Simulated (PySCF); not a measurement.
## How a change of structure moves an absorption spectrum

The calculation used TDDFT B3LYP/def2-SVPD, vertical, gas phase, core orbitals frozen in the response in PySCF. Geometries: GFN2-xTB; one conformer of each isolated species. Triplets are in the Tamm–Dancoff approximation. 'Strongest' means the level of largest summed f among the lowest 8 singlets; it needn't be the same kind of state in each.

Parent: `C=C(C#N)[Si](C)(C)Cl`, with lowest singlet excitation energy 5.51 eV, HOMO–LUMO gap 6.12 eV, oscillator strength of the strongest level 0.15, S1–T1 gap 1.81 eV. Its spectrum: 225 nm (f 0.003); 210 nm (f 0.095); 203 nm (f 0.148); 189 nm (f 0.002); 184 nm (f 0.005).

Give the shifts from the parent for: Cl replaced by F (`C=C(C#N)[Si](C)(C)F`); C replaced by Si (`C=C(C#N)[Si@](C)([SiH3])Cl`); terminal Cl group replaced by H (`C=C(C#N)[SiH](C)C`); ring closed by a new C-C bond (`C[Si@]1(Cl)CC=C1C#N`).

```csv
change,SMILES,Δ S1 (eV),Δ gap (eV),Δ f (strongest),Δ S1−T1 (eV)
Cl replaced by F,C=C(C#N)[Si](C)(C)F,+0.05,-0.01,+0.10,+0.06
C replaced by Si,C=C(C#N)[Si@](C)([SiH3])Cl,-0.20,-0.21,-0.01,-0.15
terminal Cl group replaced by H,C=C(C#N)[SiH](C)C,+0.05,-0.01,+0.09,+0.05
ring closed by a new C-C bond,C[Si@]1(Cl)CC=C1C#N,-0.26,-0.15,+0.01,-0.20
```

S1 falls most with ring closed by a new C-C bond (-0.26 eV), and it rises most with Cl replaced by F and terminal Cl group replaced by H (+0.05 eV). S1 is simply the lowest singlet of each species and needn't be the same kind of state throughout. Over these 4 changes the shifts of S1 and of the HOMO–LUMO gap correlate with r = 0.92.

Lowest levels of each derivative:
- `C=C(C#N)[Si](C)(C)F`: 5.56 eV (f 0.004); 6.03 eV (f 0.245); 6.35 eV (f 0.042)
- `C=C(C#N)[Si@](C)([SiH3])Cl`: 5.30 eV (f 0.038); 5.59 eV (f 0.059); 6.02 eV (f 0.139)
- `C=C(C#N)[SiH](C)C`: 5.56 eV (f 0.002); 6.01 eV (f 0.240); 6.40 eV (f 0.039)
- `C[Si@]1(Cl)CC=C1C#N`: 5.24 eV (f 0.002); 5.65 eV (f 0.023); 5.78 eV (f 0.157)

Run times: 5 timed runs behind this (TDDFT B3LYP/def2-SVPD; inputs of 14 to 16 atoms) took 67 s to 1.8 min of wall time each (median 91 s), on one thread of Arm Neoverse N1 or Intel Xeon at 2.7 GHz. The hosts were shared, so the times are rough.
